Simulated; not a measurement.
A set of 12 reactions (substitution), with CCSD(T)/CBS values in kJ/mol:

| reaction | ΔE |
| --- | --- |
| `CCC#CCC` + `[SiH3]S` → `CCS[SiH3]` + `C#CCC` | 25.6 |
| `OBOCF` + `O[SiH2]O` → `O[SiH2]OCF` + `OBO` | 0.4 |
| `OC[SiH2]O` + HBr → `O[SiH2]CBr` + H₂O | -62.0 |
| `CC[Se][SiH2]C` + `CB(F)[SeH]` → `C[Se]B(C)F` + `C[SiH2][Se]C` | 8.0 |
| `O/C=C/[SiH3]` + CH₃OH → `CO/C=C/O` + SiH₄ | 87.6 |
| `C=C(Cl)O[SiH3]` + HBr → `C=C(Cl)Br` + `O[SiH3]` | 2.5 |
| `CC(C)[O][GaH][OH]` + HI → `CC(C)I` + `[OH][GaH][OH]` | -46.0 |
| `CCSC=O` + `[OH][Ti]([F])([F])[SeH]` → `C[O][Ti]([F])([F])[SeH]` + `CSC=O` | 39.4 |
| `C=C(Cl)[SeH]` + NH₃ → `C=C(N)Cl` + H₂Se | -0.3 |
| `C[SiH2][Si](F)(F)F` + `[SiH3][SiH2][TeH]` → `C[Te][SiH2][SiH3]` + `F[Si](F)(F)[SiH3]` | 31.8 |
| `N#CC[SeH]` + HCl → `N#CCCl` + H₂Se | 29.1 |
| `FC(F)(F)CC(Cl)Cl` + H–F → `FC(Cl)Cl` + `CC(F)(F)F` | 37.1 |

Program: an electronic-structure code. Geometries: PBE0-D4/def2-TZVP. ΔE: electronic, gas phase. CCSD(T)/CBS is the MP2 limit (def2-TZVPP, def2-QZVPP) plus CCSD(T) − MP2 in def2-TZVPP, frozen cores. This one scheme is used for every species. Double bonds are as drawn, so ΔE can hold a change between cis and trans. DFT in def2-TZVPP. B3LYP here is the variant with VWN-RPA as its local correlation; programs differ in this. def2 core potentials past Kr. For Br, Ga, I, Se, Te, Ti outer-core shells are correlated without core-valence functions, which leaves a few kJ/mol of doubt a bond. Scalar relativity is left out up to krypton. One conformer a species, not always the lowest.

Q: Give the mean, mean absolute and largest difference (level minus CCSD(T)/CBS, kJ/mol) for: r2SCAN-D4, PBE0-D4, ωB97X-V, ωB97M-V, PBE, PBE0, B3LYP, HF/def2-TZVPP, MP2/def2-TZVPP, SCS-MP2/def2-TZVPP, HF/def2-QZVPP, MP2/def2-QZVPP, HF/CBS(def2), CCSD/CBS(def2). (Estimate.)

A: Computed: 
```json
{"level": "r2SCAN-D4", "mean": "-0.5", "mean absolute": "7.4", "largest": "-22.8"}
{"level": "PBE0-D4", "mean": "0.4", "mean absolute": "6.1", "largest": "-13.6"}
{"level": "ωB97X-V", "mean": "0.1", "mean absolute": "7.8", "largest": "-16.9"}
{"level": "ωB97M-V", "mean": "0.6", "mean absolute": "6.3", "largest": "-14.4"}
{"level": "PBE", "mean": "-2.3", "mean absolute": "8.0", "largest": "-28.9"}
{"level": "PBE0", "mean": "-0.6", "mean absolute": "7.3", "largest": "-21.5"}
{"level": "B3LYP", "mean": "-2.5", "mean absolute": "9.8", "largest": "-32.6"}
{"level": "HF/def2-TZVPP", "mean": "-0.9", "mean absolute": "11.4", "largest": "-31.0"}
{"level": "MP2/def2-TZVPP", "mean": "0.4", "mean absolute": "3.0", "largest": "6.0"}
{"level": "SCS-MP2/def2-TZVPP", "mean": "-0.5", "mean absolute": "2.0", "largest": "-4.3"}
{"level": "HF/def2-QZVPP", "mean": "-1.0", "mean absolute": "11.2", "largest": "-31.2"}
{"level": "MP2/def2-QZVPP", "mean": "-0.1", "mean absolute": "4.3", "largest": "-10.1"}
{"level": "HF/CBS(def2)", "mean": "-1.0", "mean absolute": "11.2", "largest": "-31.3"}
{"level": "CCSD/CBS(def2)", "mean": "0.5", "mean absolute": "1.4", "largest": "-2.9"}
```

The largest T1 diagnostic in the set is 0.023, for `[OH][Ti]([F])([F])[SeH]` (customary mark 0.02).

CCSD(T)/CBS is a level of theory with its own doubt, and the functionals carry their triple-zeta basis error, so these figures describe this set and don't rank the functionals.

Wall times of runs on species here (2 to 16 atoms): PBE0-D4/def2-TZVPP single point (46 runs), 0.15 to 13 s each on 2 to 4 threads, plus one NVIDIA H100 GPU for 5 of the runs; B97M-V/def2-TZVPP single point (37 runs), 0.45 to 18 s each on 2 to 4 threads, plus one NVIDIA H100 GPU for 2 of the runs; CCSD(T)/def2-QZVPP single point (11 runs), 0.75 to 87 s each on 2 threads, plus one NVIDIA H100 GPU for 2 of the runs; wB97M-V/def2-TZVPP single point (46 runs), 0.55 to 26 s each on 2 to 4 threads, plus one NVIDIA H100 GPU for 5 of the runs; PBE0-D4/def2-TZVP relaxation (46 runs), 0.65 s to 2.8 min each on 2 to 4 threads, plus one NVIDIA H100 GPU for 6 of the runs; PBE0-D4/def2-TZVP vibrational analysis (37 runs), 0.8 s to 6.6 min each on 2 to 4 threads, plus one NVIDIA H100 GPU for 2 of the runs. They ran on various AMD EPYC, Arm Neoverse and Intel Xeon processors (where recorded). Some hosts and some GPUs were shared with other jobs. The program was a development build.
